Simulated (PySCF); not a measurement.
## Magnetic susceptibility: SMILES C=Cn1cnnc1F, C4H4FN3

Molfile (atoms numbered from 1):
```
C4H4FN3
     RDKit          3D

 12 12  0  0  0  0  0  0  0  0999 V2000
   -2.0311   -0.1687   -0.2358 C   0  0  0  0  0  0  0  0  0  0  0  0
   -0.9644    0.5911   -0.0571 C   0  0  0  0  0  0  0  0  0  0  0  0
    0.3403    0.1100    0.0438 N   0  0  0  0  0  0  0  0  0  0  0  0
    0.8446   -1.1652   -0.0109 C   0  0  0  0  0  0  0  0  0  0  0  0
    2.1306   -1.1581    0.1296 N   0  0  0  0  0  0  0  0  0  0  0  0
    2.5388    0.1172    0.2837 N   0  0  0  0  0  0  0  0  0  0  0  0
    1.4797    0.8503    0.2314 C   0  0  0  0  0  0  0  0  0  0  0  0
    1.4153    2.1609    0.3368 F   0  0  0  0  0  0  0  0  0  0  0  0
   -3.0062    0.2760   -0.3035 H   0  0  0  0  0  0  0  0  0  0  0  0
   -1.9752   -1.2396   -0.3194 H   0  0  0  0  0  0  0  0  0  0  0  0
   -1.0217    1.6679    0.0268 H   0  0  0  0  0  0  0  0  0  0  0  0
    0.2506   -2.0424   -0.1515 H   0  0  0  0  0  0  0  0  0  0  0  0
  1  2  2  0
  2  3  1  0
  3  4  1  0
  4  5  2  0
  5  6  1  0
  6  7  2  0
  7  8  1  0
  7  3  1  0
  1  9  1  0
  1 10  1  0
  2 11  1  0
  4 12  1  0
M  END
```

Theory: GIAO HF/pcSseg-1 magnetisability, rotational g tensor and spin-rotation constants, non-relativistic, gas phase (PySCF). Geometry: GFN2-xTB.

Question: What are the magnetisability and the molar susceptibility?

Answer: Isotropic -999 × 10⁻³⁰ J/T², or -60.1 × 10⁻⁶ cm³/mol; principal values -1448, -807, -741 × 10⁻³⁰ J/T², anisotropy 676 × 10⁻³⁰ J/T² (root of half the summed squared differences of the principal values). The susceptibility is in cgs units.

Question: Split it along the inertial axes a, b, c into diamagnetic and paramagnetic parts about the centre of mass, with the quadrupole moment.

Answer: 
| axis | χ (10⁻⁶ cm³/mol) | diamagnetic (10⁻⁶ cm³/mol) | paramagnetic (10⁻⁶ cm³/mol) | summed x² of all electrons (Å²) | quadrupole Θ (D Å) |
| --- | --- | --- | --- | --- | --- |
| a | -48.5 | -389.8 | 341.4 | 145.3 | -2.88 |
| b | -44.8 | -658.4 | 613.7 | 82.0 | +2.68 |
| c | -87.2 | -964.6 | 877.4 | 9.9 | +0.20 |

Anisotropies 2χaa − χbb − χcc = +35.0 and 2χbb − χaa − χcc = +46.1 × 10⁻⁶ cm³/mol. Θ is traceless in Buckingham's convention.

Question: And the rotational g tensor?

Answer: 
| axis | rotational constant (GHz) | g | nuclear part | electronic part |
| --- | --- | --- | --- | --- |
| a | 3.6275 | -0.0576 | 0.5242 | -0.5818 |
| b | 2.0569 | -0.0394 | 0.5536 | -0.5930 |
| c | 1.3126 | +0.0019 | 0.5430 | -0.5411 |

Asymmetric top; isotopes 12C, 19F, 1H, 14N; no vibrational averaging.

The PySCF run behind this (12 atoms in its input) took 14 s (wall time) on one thread of Arm Neoverse V1, with a peak memory of 0.78 GiB. The host was shared with other jobs, which can slow a run.
